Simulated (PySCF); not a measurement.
C$_{3}$H$_{5}$, charge +1, singlet, geometry from GFN2-xTB (a state made from the parent by changing its charge), with bond 4-1 at 1.5 times its length; PySCF with HF/STO-3G.

Here is a job for PySCF.
```python
from pyscf import gto, scf

mol = gto.M(
    atom='''
C    -0.69578971    0.49112172   -0.86544132
C     0.08060792   -0.42817460   -0.19409622
C     0.62606567   -0.12076032    1.03333018
H    -1.35062662    0.15121768   -2.31588520
H    -0.89805254    1.47384322   -0.45108347
H     0.26404721   -1.40257071   -0.63580060
H     1.23943974   -0.83337271    1.57453633
H     0.46160994    0.84446042    1.50199580
''',
    basis='sto-3g',
    charge=1,
    verbose=4,
)

mf = scf.RHF(mol)
mf.kernel()
mo_i, mo_e, stable_i, stable_e = mf.stability(internal=True, external=True, return_status=True, nroots=6, tol=1e-6)
print('internally stable:', stable_i, ' externally stable:', stable_e)
if not stable_e:
    umf = mf.to_uhf() if not hasattr(mf, 'xc') else mf.to_uks()
    umf.scf_summary = {}
    umf.kernel(umf.make_rdm1(mo_e, umf.mo_occ))
```

What the program printed (banner, timings and long lists left out):

```
PySCF version 2.14.0

[INPUT] verbose = 4
[INPUT] num. atoms = 8
[INPUT] num. electrons = 22
[INPUT] charge = 1
[INPUT] spin (= nelec alpha-beta = 2S) = 0
[INPUT] symmetry False subgroup None
[INPUT] Mole.unit = angstrom
[INPUT] Symbol           X                Y                Z      unit          X                Y                Z       unit  Magmom
[INPUT]  1 C     -0.695789710000   0.491121720000  -0.865441320000 AA   -1.314851992191   0.928085544625  -1.635447071682 Bohr   0.0
[INPUT]  2 C      0.080607920000  -0.428174600000  -0.194096220000 AA    0.152326892271  -0.809132727495  -0.366788697613 Bohr   0.0
[INPUT]  3 C      0.626065670000  -0.120760320000   1.033330180000 AA    1.183092652292  -0.228203931515   1.952711036448 Bohr   0.0
[INPUT]  4 H     -1.350626620000   0.151217680000  -2.315885200000 AA   -2.552314408347   0.285760000392  -4.376388763934 Bohr   0.0
[INPUT]  5 H     -0.898052540000   1.473843220000  -0.451083470000 AA   -1.697073346070   2.785160036347  -0.852424217618 Bohr   0.0
[INPUT]  6 H      0.264047210000  -1.402570710000  -0.635800600000 AA    0.498976910856  -2.650474512237  -1.201489003834 Bohr   0.0
[INPUT]  7 H      1.239439740000  -0.833372710000   1.574536330000 AA    2.342201656502  -1.574846181587   2.975442436878 Bohr   0.0
[INPUT]  8 H      0.461609940000   0.844460420000   1.501995800000 AA    0.872316362977   1.595798916835   2.838360702247 Bohr   0.0

nuclear repulsion = 63.8579110687893
number of shells = 14
number of NR pGTOs = 60
number of NR cGTOs = 20
basis = sto-3g
ecp = {}

******** <class 'pyscf.scf.hf.RHF'> ********
method = RHF
initial guess = minao
damping factor = 0
level_shift factor = 0
DIIS = <class 'pyscf.scf.diis.CDIIS'>
diis_start_cycle = 1
diis_space = 8
diis_damp = 0
SCF conv_tol = 1e-09
SCF conv_tol_grad = None
SCF max_cycles = 50
direct_scf = True
direct_scf_tol = 1e-13
Set gradient conv threshold to 3.16228e-05
Initial guess from minao.
init E= -115.119300630896
cycle= 1 E= -114.638164977393  delta_E= 0.481  |g|= 0.347  |ddm|=  3.3
cycle= 2 E= -114.691775605607  delta_E= -0.0536  |g|= 0.0901  |ddm|= 0.631
cycle= 3 E= -114.695042053577  delta_E= -0.00327  |g|= 0.0352  |ddm|= 0.159
cycle= 4 E= -114.695529353423  delta_E= -0.000487  |g|= 0.00992  |ddm|= 0.0585
cycle= 5 E= -114.695586943841  delta_E= -5.76e-05  |g|= 0.00273  |ddm|= 0.0197
cycle= 6 E= -114.695592722806  delta_E= -5.78e-06  |g|= 0.00108  |ddm|= 0.00645
cycle= 7 E= -114.695593312749  delta_E= -5.9e-07  |g|= 8.31e-05  |ddm|= 0.00257
cycle= 8 E= -114.695593316886  delta_E= -4.14e-09  |g|= 1.79e-05  |ddm|= 0.000181
cycle= 9 E= -114.695593317121  delta_E= -2.35e-10  |g|= 6.6e-06  |ddm|= 4.46e-05
Extra cycle  E= -114.695593317146  delta_E= -2.5e-11  |g|= 2.64e-06  |ddm|= 1.18e-05
converged SCF energy = -114.695593317146
rhf_internal: lowest eigs of H = [0.80894541 1.09022905 1.09962338 1.3143894  1.45973369 1.65040321]
<class 'pyscf.scf.hf.RHF'> wavefunction is stable in the internal stability analysis
rhf_real2complex: lowest eigs of H = [0.17137734 0.20487773 0.25385047 0.29702263 0.32594849 0.35178414]
<class 'pyscf.scf.hf.RHF'> wavefunction is stable in the real -> complex stability analysis
rhf_external: lowest eigs of H = [-0.03161893 -0.00170116  0.13186321  0.15727032  0.22164578  0.25239083]
<class 'pyscf.scf.hf.RHF'> wavefunction has an RHF/RKS -> UHF/UKS instability
internally stable: True  externally stable: False

******** <class 'pyscf.scf.uhf.UHF'> ********
method = UHF
initial guess = minao
damping factor = 0
level_shift factor = 0
DIIS = <class 'pyscf.scf.diis.CDIIS'>
diis_start_cycle = 1
diis_space = 8
diis_damp = 0
SCF conv_tol = 1e-09
SCF conv_tol_grad = None
SCF max_cycles = 50
direct_scf = True
direct_scf_tol = 1e-13
number electrons alpha = 11  beta = 11
Set gradient conv threshold to 3.16228e-05
init E= -114.424845567622
cycle= 1 E= -114.672426245851  delta_E= -0.248  |g|= 0.182  |ddm|= 1.04
cycle= 2 E= -114.694299902571  delta_E= -0.0219  |g|= 0.0605  |ddm|= 0.309
cycle= 3 E= -114.698051011279  delta_E= -0.00375  |g|= 0.0229  |ddm|= 0.0952
cycle= 4 E= -114.698991772565  delta_E= -0.000941  |g|= 0.00796  |ddm|= 0.0637
cycle= 5 E= -114.699213392653  delta_E= -0.000222  |g|= 0.00538  |ddm|= 0.0301
cycle= 6 E= -114.699319712889  delta_E= -0.000106  |g|= 0.0044  |ddm|= 0.0183
cycle= 7 E= -114.699477640601  delta_E= -0.000158  |g|= 0.00171  |ddm|= 0.0487
cycle= 8 E= -114.699495312996  delta_E= -1.77e-05  |g|= 0.00106  |ddm|= 0.0153
cycle= 9 E= -114.6995018426  delta_E= -6.53e-06  |g|= 0.000631  |ddm|= 0.00734
cycle= 10 E= -114.699504573834  delta_E= -2.73e-06  |g|= 0.000426  |ddm|= 0.00469
cycle= 11 E= -114.699506194336  delta_E= -1.62e-06  |g|= 0.000171  |ddm|= 0.00528
cycle= 12 E= -114.699506412402  delta_E= -2.18e-07  |g|= 8.58e-05  |ddm|= 0.002
cycle= 13 E= -114.699506456807  delta_E= -4.44e-08  |g|= 6.16e-05  |ddm|= 0.000516
cycle= 14 E= -114.69950648362  delta_E= -2.68e-08  |g|= 3.75e-05  |ddm|= 0.000427
cycle= 15 E= -114.699506497447  delta_E= -1.38e-08  |g|= 1.83e-05  |ddm|= 0.000392
cycle= 16 E= -114.699506500203  delta_E= -2.76e-09  |g|= 4.15e-06  |ddm|= 0.000259
cycle= 17 E= -114.699506500232  delta_E= -2.97e-11  |g|= 2.34e-06  |ddm|= 2.08e-05
Extra cycle  E= -114.699506500243  delta_E= -1.05e-11  |g|= 1.85e-06  |ddm|= 4.41e-06
converged SCF energy = -114.699506500243  <S^2> = 0.45990023  2S+1 = 1.6851115
```
